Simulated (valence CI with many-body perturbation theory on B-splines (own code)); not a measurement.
**Lv XLIV: key properties**

Calculated by configuration interaction combined with many-body perturbation theory (CI+MBPT): five valence electrons over a frozen Dirac-Fock core [Xe] 4f14, a basis of 7 s, 7 p, 8 d, 6 f, 4 g, 1 h functions for each j, with the one-electron correlation potential Σ1, the two-electron term Σ2, the three-electron term Σ3, Breit, model QED; selected CI, second order for the rest, scaled by the run's own slope (own B-spline code, finite nucleus).

No measured spectrum was set against this ion. As an estimate, large intervals hold to a few tenths of a per cent, small ones and those within an open d or f shell to about a per cent. Excitations out of the core, of the other parity, are not computed and may begin above about 142 eV (a cautious bound); beyond it only levels of the ground parity were kept, without lifetimes. The start configuration was taken from a lighter ion of the sequence.

Levels are named by their leading jj configuration (3d3/2^4 stands for four electrons in 3d with j = 3/2), which in mixed levels can hold well under half, so a name can repeat and another be missing.

Rates and lifetimes use the calculated energies. Strong lines usually hold to 10 to 20 %, long lifetimes can be off by a factor of two.

Question: What is the ground level?

Answer: (5d3/2^4 5d5/2) J=5/2, composition 28 % 5d5 2D + 22 % 5d5 4P + 20 % 5d5 2F, g = 1.232.

Question: How well does LS coupling describe the low levels?

Answer: Among the lowest 20 levels the leading LS term, summed over configurations, holds 50 % on average. For single configurations the figures are 49 % in LS and 99 % in jj coupling. Terms mix most in the J = 5/2 level at 0 cm⁻¹, where the leading one holds 28 %.

Question: What is the ionisation energy?

Answer: 1650.4 eV.

The calculation behind this needed 8.2 min of wall time on one thread of Intel Xeon at 2.3 GHz. The host was shared, so the time is rough.
